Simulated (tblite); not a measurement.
Compound: C₃H₈F₃OPSi.
Numbering: `[CH3:1][P@:2](=[O:3])([CH2:4][SiH3:5])[C:6]([F:7])([F:8])[F:9]` (hydrogens: H10, H11, H12 on C1; H13, H14 on C4; H15, H16, H17 on Si5)

Computed with GFN2-xTB (tblite), gas phase: L-BFGS steps from a force-field or distance-geometry start until the largest atomic force falls under 0.01 eV/Å.

Step 0: E = -899.2401 eV
```
atom  x, y, z in Å  |  force x, y, z in eV/Å
C1      1.9762   -0.9831    0.1254    0.367  -0.042  -0.691
P2      0.5611    0.0014    0.6784   -0.198  -5.033   5.578
O3      0.4847   -0.0624    2.1972    0.006   0.979  -2.846
C4     -0.8173   -0.8147   -0.1124    0.451  -1.024  -0.501
Si5    -2.3943    0.0332    0.2748   -2.030   1.186   0.507
C6      0.8086    1.5560   -0.0572    0.322   1.107  -0.098
F7      2.0454    1.9720    0.2666   -0.326   0.583  -0.448
F8      0.7104    1.3753   -1.3732    0.115   0.970  -0.514
F9     -0.1158    2.3940    0.3990    0.271   0.846  -0.479
H10     2.0221   -0.9832   -0.9614    0.169  -0.068  -0.129
H11     1.8677   -2.0157    0.4681   -0.119   0.286   0.100
H12     2.8961   -0.5722    0.5248    0.156   0.047   0.124
H13    -0.6498   -0.8587   -1.1743    0.079   0.002  -0.527
H14    -0.8503   -1.8597    0.2439    0.249   0.471   0.083
H15    -2.6771    0.1226    1.7206    0.188  -0.078  -0.311
H16    -2.3642    1.3972   -0.3049   -0.019  -0.260   0.064
H17    -3.5106   -0.6899   -0.3790    0.320   0.029   0.089
```

Step 1: E = -899.6589 eV
```
atom  x, y, z in Å  |  force x, y, z in eV/Å
C1      1.9815   -0.9837    0.1155    0.385  -0.264   0.002
P2      0.5583   -0.0705    0.7581    0.377  -1.475  -4.184
O3      0.4848   -0.0484    2.1565   -0.382   0.514   4.814
C4     -0.8109   -0.8294   -0.1195   -0.372  -0.161   0.063
Si5    -2.4233    0.0502    0.2820   -0.684   0.461   0.050
C6      0.8132    1.5718   -0.0586   -0.197  -1.259   0.532
F7      2.0408    1.9803    0.2602   -0.017   0.650  -0.319
F8      0.7120    1.3892   -1.3806    0.099   0.826  -0.160
F9     -0.1119    2.4061    0.3921    0.157   0.835  -0.365
H10     2.0245   -0.9842   -0.9632    0.066   0.014  -0.246
H11     1.8660   -2.0116    0.4695    0.075   0.096   0.009
H12     2.8983   -0.5715    0.5266    0.131   0.001   0.054
H13    -0.6487   -0.8587   -1.1818    0.184   0.029  -0.393
H14    -0.8467   -1.8530    0.2451    0.038  -0.124   0.094
H15    -2.6744    0.1214    1.7162    0.085  -0.041   0.021
H16    -2.3645    1.3935   -0.3040   -0.044  -0.054   0.008
H17    -3.5060   -0.6894   -0.3777    0.098  -0.049   0.019
```

**Question.** Estimate the geometry and energy of step 2. (The exact step hangs on the optimiser's Hessian estimate; all steps are aligned on step 1, rigid shifts and turns removed.)

**Answer.** E = -899.8732 eV, largest force 1.041 eV/Å
```
atom  x, y, z in Å  |  force x, y, z in eV/Å
C1      1.9871   -0.9867    0.1127    0.585  -0.416  -0.099
P2      0.5615   -0.1071    0.7362    0.024  -0.135   0.983
O3      0.4807   -0.0389    2.1965   -0.086   0.167  -0.098
C4     -0.8130   -0.8353   -0.1209   -0.716  -0.038  -0.202
Si5    -2.4390    0.0600    0.2846   -0.221   0.206   0.000
C6      0.8124    1.5629   -0.0533   -0.236  -0.937   0.387
F7      2.0392    1.9897    0.2549   -0.163   0.433  -0.282
F8      0.7135    1.4021   -1.3844    0.084   0.720  -0.005
F9     -0.1091    2.4185    0.3862    0.329   0.418  -0.383
H10     2.0259   -0.9843   -0.9664    0.089  -0.005  -0.261
H11     1.8663   -2.0094    0.4700    0.135  -0.060   0.009
H12     2.9004   -0.5713    0.5277    0.121   0.017   0.057
H13    -0.6464   -0.8584   -1.1882    0.116  -0.005  -0.239
H14    -0.8453   -1.8524    0.2464   -0.050  -0.315   0.092
H15    -2.6727    0.1207    1.7151    0.046  -0.030   0.135
H16    -2.3650    1.3918   -0.3036   -0.047   0.085  -0.053
H17    -3.5037   -0.6899   -0.3771   -0.011  -0.105  -0.040
```

The energy changes by -0.2143 eV. The first-order estimate −F·Δx gives -0.4172 eV and the mean of the old and new forces, exact on a quadratic surface, -0.2239 eV. The step makes an angle of 29° with the force vector and moves no atom by more than 0.043 Å.
